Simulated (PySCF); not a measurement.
CaF2, singlet, at a GFN2-xTB geometry (such geometries of metal compounds can be far from the true shape).

Here is a job for PySCF.
```python
from pyscf import gto, scf, dft

mol = gto.Mole()
mol.atom = '''
    Ca    0.484637   -0.079697   -0.181770
    F    -0.725348    1.235638   -0.799189
    F    -0.351624   -1.058533    1.203122
'''
mol.basis = '6-31g**'
mol.charge = 0
mol.spin = 0
mol.verbose = 4
mol.build()

mf = dft.RKS(mol)
mf.xc = 'b3lyp5'
mf = mf.density_fit(auxbasis='def2-universal-jkfit')
mf.kernel()
```

### Question
What is the computed total energy (DF-B3LYP5/6-31G** run with PySCF)?

### Answer
-877.147310 Ha

### Question
What is the computed nuclear repulsion energy (DF-B3LYP5/6-31G**)?

### Answer
114.7209 Eh

### Question
Give the HOMO energy at the level DF-B3LYP5/6-31G**.

### Answer
-7.17 eV

### Question
Predict the HOMO-LUMO gap from DF-B3LYP5/6-31G**.

### Answer
4.94 eV
